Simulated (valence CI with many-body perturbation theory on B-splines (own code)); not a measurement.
## Bk58+: what the settings do

Calculated by valence CI with perturbative core correlation (CI+MBPT): three valence electrons over a frozen Dirac-Fock core [Kr], a basis of 6 s, 6 p, 5 d, 5 f, 1 g functions for each j, with the one-electron correlation potential Σ1 (screened to all orders), the two-electron term Σ2, the three-electron term Σ3, Breit, model QED; selected single and double excitations, second order for the rest, scaled by the run's own slope (own B-spline code, finite nucleus).

The last digits are not significant, and no measured levels were compared; by estimate large intervals hold to a few tenths of a per cent, small ones and those within an open d or f shell to about a per cent. The list stops below the first excitations out of the core. Only levels of the ground parity were solved; by the run's estimate the other parity begins above the list, which can be wrong where configurations are misplaced.

The reference run has the lowest level (4d3/2^3) J=3/2 and an ionisation energy of 3711.44 eV. Its largest variational space holds 2377 state functions.

Levels are named by their leading jj configuration (3d3/2^4 stands for four electrons in 3d with j = 3/2), which in mixed levels can hold well under half, so a name can repeat and another be missing. Letters in brackets count levels of one name in rising energy.

Changed runs:
A. highest l in the core sums 6 → 5
B. correlating orbitals by l 3 3 3 3 1 → 5 4 5 0 1; selection threshold (hartree) 2e-08 → 2e-07
C. Davidson tolerance 2e-05 → 0.0003
D. start configuration 4d3 → 5d3 (bad on purpose)

Excitation energies of the reference run in cm⁻¹, and shifts in cm⁻¹:

```csv
Level,Reference,A,B,C
(4d3/2^2 4d5/2) J=5/2 [a],583337,+13,-204,0
(4d3/2^2 4d5/2) J=3/2,608305,+6.5,-112,0
(4d3/2^2 4d5/2) J=9/2,631917,+23,-221,0
(4d3/2^2 4d5/2) J=7/2,633963,+18,-148,0
(4d3/2^2 4d5/2) J=1/2,634595,+5.3,-15,0
(4d3/2^2 4d5/2) J=5/2 [b],745988,+6.4,+359,0
(4d3/2 4d5/2^2) J=7/2 [a],1207000,+36,-228,0
(4d3/2 4d5/2^2) J=9/2,1232490,+39,-234,0
(4d3/2 4d5/2^2) J=3/2 [a],1251480,+32,+20,0
(4d3/2 4d5/2^2) J=1/2,1266040,+30,+36,0
(4d3/2 4d5/2^2) J=5/2 [a],1266860,+23,-7.2,0
(4d3/2 4d5/2^2) J=11/2,1276220,+44,-217,0
Ionisation energy (eV),3711.44,+0.06,-0.07,0
```

No effect on these energies: C.

Run D: It gave no result: the start configuration must fill the lowest shells above the core. The program said: "5d is not the lowest shell of its kind above the core".

Time and hardware: 4 of the runs behind this took 31 to 35 s of wall time each, on one thread of Arm Neoverse V1. The hosts were shared with other jobs, which can slow a run.
